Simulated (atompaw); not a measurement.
## Pseudopotential generation for niobium: PAW (atompaw), PBE, non-relativistic.

atompaw 4.2.0.5 was run on this input:

```
Nb 41
GGA-PBE loggrid 1500 logderivrange -2 5 176
5 5 4 0 0 0
5 0 0
5 1 1
4 2 4
0 0 0
c
c
c
c
v
c
c
c
v
c
v
2
3.00 2.45 2.50 2.25
y
0.85
n
y
0.75
n
y
3.2
n
custom rrkj gramschmidtortho besselshape
3 0 troulliermartins
3.00
2.35
3.00
3.00
3.00
2.65
PWSCFOUT
UPFDX 0.0125d0 UPFXMIN -7.d0 UPFZMESH 41.d0
END
```

Command:

```bash
atompaw < Nb.input > Nb.log
```

Resulting log (summary file):

```
Completed calculations for Nb (AE)

 Exchange-correlation type: GGA, Perdew-Burke-Ernzerhof

 Radial integration grid is logarithmic
 r0 =   2.0915511E-04 h =   8.5753594E-03   n =      1500 rmax =   8.0000000E+01

 Non-relativistic calculation

 AEatom converged in  33 iterations
   nz     =  41.00
   delta  =       2.971606425324E-17

 All Electron Orbital energies:
  n  l      occupancy      energy
  1  0      2.0000000E+00 -1.3494776E+03
  2  0      2.0000000E+00 -1.8577001E+02
  3  0      2.0000000E+00 -3.0947418E+01
  4  0      2.0000000E+00 -4.1580517E+00
  5  0      0.0000000E+00 -3.2906868E-01
  2  1      6.0000000E+00 -1.7069186E+02
  3  1      6.0000000E+00 -2.5216196E+01
  4  1      6.0000000E+00 -2.5819355E+00
  5  1      1.0000000E+00 -1.2568060E-01
  3  2      1.0000000E+01 -1.4743131E+01
  4  2      4.0000000E+00 -3.1889063E-01

 Total energy
   Total                    :    -7509.86643690259370

 ---
 Completed calculations for Nb (SC)

 Exchange-correlation type: GGA, Perdew-Burke-Ernzerhof

 Radial integration grid is logarithmic
 r0 =   2.0915511E-04 h =   8.5753594E-03   n =      1500 rmax =   8.0000000E+01

 Non-relativistic calculation

 SCatom converged in   1 iterations
   nz     =  41.00
   delta  =       1.869216255455E-18

 Valence Electron Orbital energies:
  n  l      occupancy      energy
   5  0      0.0000000E+00 -3.2906868E-01
   5  1      1.0000000E+00 -1.2568060E-01
   4  2      4.0000000E+00 -3.1889063E-01

 Total energy
   Total                    :    -7509.86643690253914
   Valence                  :     -238.21383090504611

 PAW parameters:
       lmax =            2
         rc =    3.0227674302038152
        irc =         1118
   rc_shape =    2.4604600447285598
    rc_vloc =    2.5030262673474875
    rc_core =    2.2582431359480735
   Vloc: Norm-conserving Troullier-Martins with l= 3;e=   0.0000E+00
   Projector type: RRKJ pseudization + Gram-Schmidt ortho.
   Bessel compensation charge shape zeroed at   2.4605E+00

 Number of basis functions     6
 No.   n  nodes  l      Energy         Cp coeff         Occ
  1    5    4    0   -0.3290687E+00  0.1000000E+01  0.0000000E+00
  2  999    5    0    0.8500000E+00  0.3558412E+00  0.0000000E+00
  3    5    3    1   -0.1256806E+00  0.1000000E+01  0.1000000E+01
  4  999    4    1    0.7500000E+00  0.2833607E-01  0.0000000E+00
  5    4    1    2   -0.3188906E+00  0.1000000E+01  0.4000000E+01
  6  999    2    2    0.3200000E+01 -0.3596406E+01  0.0000000E+00

 Eigenvalues of overlap operator (in the basis of projectors):
    1        7.06427478E-01
    2        8.84771789E-01
    3        1.61413206E+00
    4        3.97165685E+00
    5        2.56848228E+01
    6        7.11317857E+02

 Orbital leakage outside PAW augmentation regions
   orb  is_core?  %out_of_sphere
   1 0    T           0.00
   2 0    T          -0.00
   3 0    T           0.00
   4 0    T           0.10
   5 0    F          67.93
   2 1    T           0.00
   3 1    T           0.00
   4 1    T           0.48
   5 1    F          88.90
   3 2    T           0.00
   4 2    F          16.51

 Summary of PAW energies
   Total valence energy     :   -238.21328754377379
   Smooth energy            :      6.58808157249958
   One center               :   -244.80136911627338
   Smooth kinetic           :      4.72743822868915
   Vloc energy              :     -0.74929555663001
   Smooth exch-corr         :     -4.24609762109878
   One-center xc            :   -228.87089062036972
```

Note: ghost states, extra bound levels that the all-electron valence spectrum of the same l lacks: s at -25.6 eV, p at -19.1 eV. A true bound ghost makes a file unfit for plane-wave use.

The run took about 0.93 s on one core of a shared server CPU.
